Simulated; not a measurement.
Reactions of FH₆NOSi₂, SMILES `N[SiH](O)[SiH2]F`.

Computed with an electronic-structure code on PBE0-D4/def2-TZVP structures; ΔE is electronic, products minus reactants. CBS: MP2 limit from def2 TZ/QZ plus the TZ coupled-cluster correction, frozen cores. This one scheme is used for every species. Functionals use def2-TZVPP. B3LYP here is the variant with VWN-RPA as its local correlation; programs differ in this. def2 core potentials past Kr. For Sn outer-core shells are correlated without core-valence functions, which leaves a few kJ/mol of doubt a bond. One conformer a species, not always the lowest. Close contacts that the SMILES don't draw, and that count in the energies: Al···Cl 2.46 Å in `Cl[CH2][AlH][Cl]`.

```json
{"reaction": "`N[SiH](O)[SiH2]F` + `[CH3][Sn]([CH3])([CH3])[Cl]` → `C[SiH2][SiH](N)O` + `[CH3][Sn]([CH3])([F])[Cl]`", "B3LYP-D4 (kcal/mol)": "8.8"}
{"reaction": "`N[SiH](O)[SiH2]F` + CH₃OH → `CO[SiH](N)O` + `F[SiH3]`", "B3LYP-D4 (kcal/mol)": "-31.6"}
{"reaction": "`N[SiH](O)[SiH2]F` + `C=C(F)[SiH3]` → `O[SiH](F)[SiH2]F` + `C=C(N)[SiH3]`", "B3LYP-D4 (kcal/mol)": "-26.6"}
{"reaction": "`N[SiH](O)[SiH2]F` + CH₃NH₂ → `CN[SiH](N)O` + `F[SiH3]`", "B3LYP-D4 (kcal/mol)": "-20.9"}
{"reaction": "`N[SiH](O)[SiH2]F` + `N[SiH2]S` → `N[SiH2]S[SiH](N)O` + `F[SiH3]`", "B3LYP-D4 (kcal/mol)": "-25.8"}
{"reaction": "`N[SiH](O)[SiH2]F` + `C[O][SnH]([OH])[Cl]` → `CO[SiH](N)O` + `[OH][SnH]([Cl])[SiH2]F`", "B3LYP-D4 (kcal/mol)": "-30.5"}
{"reaction": "`N[SiH](O)[SiH2]F` + `C[SiH2]N` → `N[SiH](N)O` + `C[SiH2][SiH2]F`", "B3LYP-D4 (kcal/mol)": "-8.1"}
{"reaction": "`N[SiH](O)[SiH2]F` + `CS[SiH](Cl)Cl` → `CS[SiH](N)O` + `F[SiH2][SiH](Cl)Cl`", "B3LYP-D4 (kcal/mol)": "-1.5"}
{"reaction": "`N[SiH](O)[SiH2]F` + `Cl[CH2][AlH][Cl]` → `F[SiH2][AlH][Cl]` + `N[SiH](O)CCl`", "B3LYP-D4 (kcal/mol)": "-1.2"}
{"reaction": "`N[SiH](O)[SiH2]F` + `NB(F)Cl` → `N[SiH](F)[SiH2]F` + `NB(O)Cl`", "B3LYP-D4 (kcal/mol)": "-8.0"}
```

Problem. Give the CCSD(T)/CBS values in the same order. (Estimate.)

Solution. The calculation gave: 10.4, -32.7, -27.2, -22.1, -26.7, -29.7, -8.9, -1.7, -1.4, -8.4 kcal/mol.

Largest T1 diagnostic: 0.013, for `C[O][SnH]([OH])[Cl]`.

Wall-clock times of runs on species here (5 to 14 atoms): PBE0-D4/def2-TZVPP single point (28 runs), 0.55 to 15 s each on 2 to 4 threads, plus one NVIDIA H100 GPU for 2 of the runs; PBE0-D4/def2-TZVP vibrational analysis (18 runs), 7.5 s to 8.4 min each on 2 to 4 threads, plus one NVIDIA H100 GPU for one of the runs. They ran on various AMD EPYC, Arm Neoverse and Intel Xeon processors (where recorded). Some hosts and some GPUs were shared, and the program was a development build.
